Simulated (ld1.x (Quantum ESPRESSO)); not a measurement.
## Ra (Z = 88), TM: configuration errors across variants

- Element: Ra
- Generator: ld1.x (Quantum ESPRESSO) 7.5
- Type: norm-conserving Troullier–Martins (Kleinman–Bylander form)
- Functional: PBEsol
- Relativity: scalar-relativistic
- Frozen core: [Xe] 4f14 5d10 6s2
- Valence charge: 8
- Reference configuration: 6p6 6d0.5 7s1.5 7p0
- Partial waves: 6p (bound): rc 2.30 bohr; 6d (bound): rc 4.20 bohr; 7s (bound): rc 3.85 bohr
- Local potential: the s channel
- Core correction: Bessel-smoothed model core, default radius (core density twice the valence density)

All-electron excitation energies from the reference (eV): (1) 6p6 6d0 7s2 7p0 -0.993; (2) 6p6 6d0 7s1 7p0 4.478; (3) 6p6 6d0 7s0 7p0 14.553; (4) 6p6 6d0 7s1 7p1 1.377; (5) 6p6 6d1 7s1 7p0 1.000; (6) 6p6 6d0 7s1.5 7p0 1.190; (7) 6p6 6d0 7s0 7p1 7.543.

The default core radius of the base comes out at 1.49 bohr.

4 further variants failed, have other tests or another functional or relativity, and are left out.

A true bound ghost makes a file unfit for plane-wave use even where its test errors are small: the radial tests pick states by their node count and pass the ghost by.

Errors AE − PS in meV (a dash: test not solved or not reliable):

| change | (1) | (2) | (3) | (4) | (5) | (6) | (7) | bound ghosts |
| --- | --- | --- | --- | --- | --- | --- | --- | --- |
| base | -1.0 | +2.3 | -10 | -202 | -3.5 | +0.3 | -365 | none |
| core correction Bessel-smoothed model core inside 2.86 bohr | -1.0 | +2.2 | -10 | -202 | -3.5 | +0.3 | -365 | none |
| wave 6p (bound): rc 2.30 bohr becomes 6p (bound): rc 2.14 bohr | -0.9 | +2.3 | -10 | -202 | -3.5 | +0.3 | -365 | none |
| all radii but the core radius scaled by about 0.76 (s 2.94, p 1.76, d 3.20 bohr) | -0.1 | +19 | -15 | -123 | -2.9 | +5.1 | -242 | none |
| wave 6d (bound): rc 4.20 bohr becomes 6d (bound): rc 4.88 bohr | -0.4 | +3.6 | -7.2 | -200 | -3.0 | +1.2 | -362 | none |
| local potential all-electron potential smoothed inside 3.55 bohr (lloc = -1) | -0.8 | -1.8 | -2.2 | +18 | -3.2 | -1.2 | +33 | s |
| wave 6p (bound): rc 2.30 bohr becomes 6p (bound): rc 1.76 bohr | -1.0 | +2.3 | -10 | -202 | -3.5 | +0.3 | -365 | none |

(1) Give the same row for: wave 7s (bound): rc 3.85 bohr becomes 7s (bound): rc 5.42 bohr.

Answers

(1) +1.6, +10, -80, -183, -1.4, +6.4, -408; bound ghosts: none.

Run times: 8 timed runs behind this needed 1.7 s of wall time each, on one thread (processor not recorded).
